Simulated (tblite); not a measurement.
Species: C5H6F2Se.
Numbering: `[F:1][CH2:2][C:3]1=[CH:4][C@H:5]([F:6])[Se:7][CH2:8]1` (hydrogens: H9, H10 on C2; H11 on C4; H12 on C5; H13, H14 on C8)

Computed with GFN2-xTB (tblite), gas phase: nudged elastic band of 9 images (0 to 8), spring 0.2 eV/Å², climbing image at the end, force threshold 0.05 eV/Å. No saddle search or frequency run followed, so the top image need not be a first-order saddle, and its height can exceed the method's true barrier by a kcal/mol or more.

The band describes a rotation about C2–C3 (sp3 C–F carbon, fully substituted alkene carbon), followed by the dihedral F1–C2–C3–C8, from the optimised start (180°) to a second optimised geometry at -41°.

**Question.** How does the energy change from image to image?

**Answer.** 
```json
{"image": "0", "dihedral (°)": "180", "E (eV)": "0.000", "C2–C3 (Å)": "1.498", "F1···C8 (Å)": "3.73", "largest true force (eV/Å)": "0.01"}
{"image": "1", "dihedral (°)": "-163", "E (eV)": "0.011", "C2–C3 (Å)": "1.500", "F1···C8 (Å)": "3.72", "largest true force (eV/Å)": "0.04"}
{"image": "2", "dihedral (°)": "-146", "E (eV)": "0.033", "C2–C3 (Å)": "1.502", "F1···C8 (Å)": "3.66", "largest true force (eV/Å)": "0.04"}
{"image": "3", "dihedral (°)": "-128", "E (eV)": "0.058", "C2–C3 (Å)": "1.504", "F1···C8 (Å)": "3.57", "largest true force (eV/Å)": "0.04"}
{"image": "4", "dihedral (°)": "-111", "E (eV)": "0.069", "C2–C3 (Å)": "1.505", "F1···C8 (Å)": "3.43", "largest true force (eV/Å)": "0.05"}
{"image": "5", "dihedral (°)": "-93", "E (eV)": "0.064", "C2–C3 (Å)": "1.504", "F1···C8 (Å)": "3.28", "largest true force (eV/Å)": "0.05"}
{"image": "6", "dihedral (°)": "-75", "E (eV)": "0.047", "C2–C3 (Å)": "1.502", "F1···C8 (Å)": "3.11", "largest true force (eV/Å)": "0.05"}
{"image": "7", "dihedral (°)": "-58", "E (eV)": "0.031", "C2–C3 (Å)": "1.501", "F1···C8 (Å)": "2.95", "largest true force (eV/Å)": "0.04"}
{"image": "8", "dihedral (°)": "-41", "E (eV)": "0.024", "C2–C3 (Å)": "1.500", "F1···C8 (Å)": "2.82", "largest true force (eV/Å)": "0.01"}
```

Barriers of this band. The top is image 4 at -111°: 0.069 eV forward and 0.045 eV back; the end lies 0.024 eV above the start. The central bond is 0.007 Å longer at the top than at the start.

**Question.** What rate follows at 250 K for crossing this barrier forward?

**Answer.** Taking the electronic barrier for the free energy of activation (no zero-point or entropy terms, transmission 1), rate = (kT/h)·exp(−ΔE/kT) ≈ 2 × 10^11 s⁻¹, whose inverse is 5 × 10^-12 s. An error of 1 kcal/mol in the barrier changes this by a factor of 7, and the method and the loose band can each miss by that much or more. The barrier is only 3.2 kT, where transition-state theory is rough.

**Question.** How would the two end points share their population at 250 K, from these energies alone?

**Answer.** exp(−ΔE/kT) with ΔE = 0.024 eV gives 0.33 for the higher one (end) against 1 for the lower, without vibrational, rotational or degeneracy terms. GFN2-xTB can put conformers this close in the wrong order.

**Question.** How long is the path, and how are the images spaced?

**Answer.** Cartesian distances between aligned neighbours (all atoms, Å): 0.52, 0.53, 0.54, 0.54, 0.55, 0.55, 0.54, 0.58; the sum is 4.35 Å, and the top lies 49 % of the way along.

What follows is the cost of the whole band run. The run took about 7 s of CPU time (one thread, shared machine).
